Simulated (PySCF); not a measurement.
H3O4Si, charge -1, singlet, at a GFN2-xTB geometry (a state made from the parent by changing its charge), with bond 8-5 at 2.0 times its length. Base run: PBE0/6-31G** (PySCF).

Geometry (Å):
```xyz
8

O     -1.3146     0.8571     0.5993
Si    -0.1077     0.0702     0.0491
O     -0.4624    -1.2702    -0.9063
O      0.9547     0.9257    -0.9382
O      0.9388    -0.5885     1.1921
H     -1.0779    -1.0237    -1.5876
H      1.2120     1.7332    -0.5074
H     -0.0557    -1.5812     2.4732
```
Charge -1, spin multiplicity 1.
All else is at PySCF's defaults.
Base energy -591.76070 Eh.

Variants of this job, named by their change:

```
change                                                                            ΔE vs base (mEh)  SCF cycles        outcome
--------------------------------------------------------------------------------  ----------------  ----------  -------------
base                                                                                         0.000          16      converged
conv_tol_grad = 1e-7                                                                         0.000          21      converged
solver = newton                                                                              0.000           -      converged
conv_tol = 1e-12                                                                             0.000          20      converged
conv_tol = 1e-6                                                                              0.000          13      converged
level_shift = 0.3 (with mf.max_cycle = 100)                                                  0.000          40      converged
level_shift = 1.0 (with mf.max_cycle = 100)                                                      -         100  not converged
conv_tol = 1e-11                                                                             0.000          18      converged
init_guess = sap                                                                             0.000          18      converged
diis_space = 20                                                                              0.000          16      converged
conv_tol = 1e-7                                                                              0.000          14      converged
DIIS = ADIIS                                                                                 0.000          32      converged
diis = off; damp = 0.3 (with mf.diis_start_cycle = 200; with mf.max_cycle = 150)                 -         150  not converged
```
